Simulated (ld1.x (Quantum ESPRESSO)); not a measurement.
**Pseudopotential generation for magnesium: PAW, LDA (PZ), non-relativistic.**

ld1.x (Quantum ESPRESSO) 7.5 was run on this input:

```
&input
   title='Mg', zed=12., rel=0, dft='PZ', iswitch=3,
   config='[Ne] 3s1 3p1',
   nld=2, rlderiv=2.45, eminld=-2.0, emaxld=5.0, deld=0.02
 /
 &inputp
   pseudotype=3, lpaw=.true., tm=.true., lloc=-1, rcloc=2.00,
   nlcc=.true., new_core_ps=.true., rcore=0.50,
   which_augfun='BG', rmatch_augfun=0.85,
   file_pseudopw='Mg.UPF', file_wfcaegen='ae.wfc', file_wfcncgen='nc.wfc', file_beta='beta', file_chi='chi', file_wfcusgen='us.wfc'
 /
4
3S  1  0   1.00   0.00  1.70  2.25  0.0
3S  1  0   0.00   0.15  1.70  2.25  0.0
3P  2  1   1.00   0.00  1.00  1.05  0.0
3P  2  1   0.00   0.40  1.00  1.05  0.0
 &test
   configts(1)='3s1 3p1'
 /
```

Command:

```bash
ld1.x < Mg.in > Mg.out
```

Output (shortened: banner, matrices, multipoles, cross overlaps and the repeated all-electron block are left out):

```
[... start of the log left out ...]
     [... 1 repeated lines left out ...]
     WARNING: using Bloechl style augmentation functions is not a good idea, as analytical overlap are not implemented in pwscf: use BESSEL or GAUSS instead.
     [... 1 repeated lines left out ...]
     WARNING: using Bloechl style augmentation functions is not a good idea, as analytical overlap are not implemented in pwscf: use BESSEL or GAUSS instead.
     [... 1 repeated lines left out ...]
     WARNING: using Bloechl style augmentation functions is not a good idea, as analytical overlap are not implemented in pwscf: use BESSEL or GAUSS instead.
     [... 1 repeated lines left out ...]
     WARNING: using Bloechl style augmentation functions is not a good idea, as analytical overlap are not implemented in pwscf: use BESSEL or GAUSS instead.
     [... 1 repeated lines left out ...]
     WARNING: using Bloechl style augmentation functions is not a good idea, as analytical overlap are not implemented in pwscf: use BESSEL or GAUSS instead.
     [... 1 repeated lines left out ...]
     WARNING: using Bloechl style augmentation functions is not a good idea, as analytical overlap are not implemented in pwscf: use BESSEL or GAUSS instead.
     [... 1 repeated lines left out ...]
     WARNING: using Bloechl style augmentation functions is not a good idea, as analytical overlap are not implemented in pwscf: use BESSEL or GAUSS instead.
     [... 1 repeated lines left out ...]
     WARNING: using Bloechl style augmentation functions is not a good idea, as analytical overlap are not implemented in pwscf: use BESSEL or GAUSS instead.
     [... 1 repeated lines left out ...]
     WARNING: using Bloechl style augmentation functions is not a good idea, as analytical overlap are not implemented in pwscf: use BESSEL or GAUSS instead.
     [... 1 repeated lines left out ...]
     WARNING: using Bloechl style augmentation functions is not a good idea, as analytical overlap are not implemented in pwscf: use BESSEL or GAUSS instead.
     [... 1 repeated lines left out ...]
     WARNING: using Bloechl style augmentation functions is not a good idea, as analytical overlap are not implemented in pwscf: use BESSEL or GAUSS instead.
     [... 1 repeated lines left out ...]
     WARNING: using Bloechl style augmentation functions is not a good idea, as analytical overlap are not implemented in pwscf: use BESSEL or GAUSS instead.
     [... 1 repeated lines left out ...]
     WARNING: using Bloechl style augmentation functions is not a good idea, as analytical overlap are not implemented in pwscf: use BESSEL or GAUSS instead.
     [... 1 repeated lines left out ...]
     WARNING: using Bloechl style augmentation functions is not a good idea, as analytical overlap are not implemented in pwscf: use BESSEL or GAUSS instead.
     Gaussians generated with zeta:    39.062500

 %%%%%%%%%%%%%%%%%%%%%%%%%%%%%%%%%%%%%%%%%%%%%%%%%%%%%%%%%%%%%%%%%%%%%%%%%%%%%%
     Error in routine new_paw_hamiltonian (1):
     negative rho
 %%%%%%%%%%%%%%%%%%%%%%%%%%%%%%%%%%%%%%%%%%%%%%%%%%%%%%%%%%%%%%%%%%%%%%%%%%%%%%

     stopping ...
```

The run stopped because the spherical valence density built from the smooth waves and the augmentation charge turned negative at some radius.

The run took about 0.72 s on one core of a shared server CPU.
